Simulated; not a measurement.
Results of a calculation; reference values are marked as such.
Species: the protactinium ion Pa3.9+. Configuration: [Rn] 5f(5/2: 1.1, 7/2: 0) (fractional occupations, a model configuration). Code: a radial shooting solver on a logarithmic mesh with Libxc functionals. Model: Dirac Kohn-Sham, PBEsol, spin-unpolarised, spherical densities, point nucleus.

Normalised radial functions P(r) = r R(r) (large component), r in bohr:

r           6s1/2    6p3/2    5f7/2
0.002385   0.1057   0.0058   0.0000
0.003206   0.1189   0.0098   0.0000
0.004311   0.1282   0.0162   0.0000
0.005796   0.1293   0.0265   0.0000
0.00773    0.1174   0.0415   0.0000
0.01039    0.0854   0.0638   0.0001
0.01397    0.0288   0.0933   0.0003
0.01864   -0.0480   0.1266   0.0009
0.02506   -0.1340   0.1565   0.0026
0.03369   -0.1916   0.1639   0.0070
0.04493   -0.1722   0.1251   0.0173
0.06041   -0.0415   0.0206   0.0412
0.08122    0.1594  -0.1268   0.0897
0.1092     0.2757  -0.2256   0.1740
0.1456     0.1409  -0.1571   0.2880
0.1958    -0.2054   0.0960   0.4003
0.2633    -0.3813   0.3127   0.4249
0.3511    -0.0731   0.1992   0.2797
0.4721     0.4513  -0.2217  -0.0581
0.6347     0.4760  -0.4806  -0.4805
0.8465    -0.1655  -0.1939  -0.7963
1.138     -0.8596   0.4485  -0.8922
1.53      -0.9609   0.8664  -0.7659
2.057     -0.5778   0.7760  -0.5171
2.744     -0.2028   0.4152  -0.2691
3.689     -0.0363   0.1260  -0.0968
4.96      -0.0028   0.0192  -0.0212

6s1/2: eigenvalue -79.669 eV, 5 radial nodes at r = 0.0157, 0.0644, 0.166, 0.365, 0.797 bohr, <r> = 1.48 bohr, 90 % of the charge inside 2.09 bohr. 6p3/2: eigenvalue -52.961 eV, 4 radial nodes at r = 0.0631, 0.177, 0.408, 0.931 bohr, <r> = 1.83 bohr, 90 % of the charge inside 2.60 bohr. 5f7/2 (empty): eigenvalue -35.922 eV, 1 radial node at r = 0.452 bohr, <r> = 1.41 bohr, 90 % of the charge inside 2.22 bohr.

The run behind this took 0.27 s on one thread (processor not recorded).
